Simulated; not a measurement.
Results of a calculation; reference values are marked as such.
All-electron atom: Ce47+ in [Ne] 3s1.

Code: a radial shooting solver on a logarithmic mesh with Libxc functionals. Model: scalar-relativistic Kohn-Sham, r2SCAN, spin-polarised, spherical densities, finite nucleus; open shells are filled with parallel spins first (spin-orbit coupling, left out, can overturn this in heavy ions); meta-GGA in the generalised Kohn-Sham scheme; Fermi nuclear charge, rms radius 4.8771 fm.

Energy parts (hartree):
total: -6640.1569
kinetic: 7139.3205
electron-nucleus: -14325.3426
Hartree: 650.9013
exchange-correlation: -105.0361

Orbitals (lengths in bohr, moments of r in powers of bohr; <r^-3> diverges for s and p1/2):
orbital  occ.  eigenvalue (hartree)  <r^-3>
1s up       1             -1604.055       -
1s down     1             -1603.946       -
2s up       1             -352.3099       -
2s down     1             -352.2093       -
2p up       3             -328.6765    8280
2p down     3             -328.5573    8281
3s up       1             -144.6072       -
3s down     0             -142.6800       -

The highest occupied level is 3s up at -3935.0 eV. The electron density at the nucleus is 3.942e+05 e/bohr^3 (large components only). The density falls to 0.001 e/bohr^3 at r = 0.64 bohr. For comparison, the ionisation energy in NIST's Atomic Spectra Database is 3963 eV (theoretical). In exact Kohn-Sham theory the highest level is minus the ionisation energy, but local and semilocal functionals leave it too shallow, through self-interaction and a potential that decays too fast; potentials with the right tail come closer. Spin moment in Bohr magnetons: 1.

Time and hardware: the calculation behind this took 0.11 s on one thread (processor not recorded).
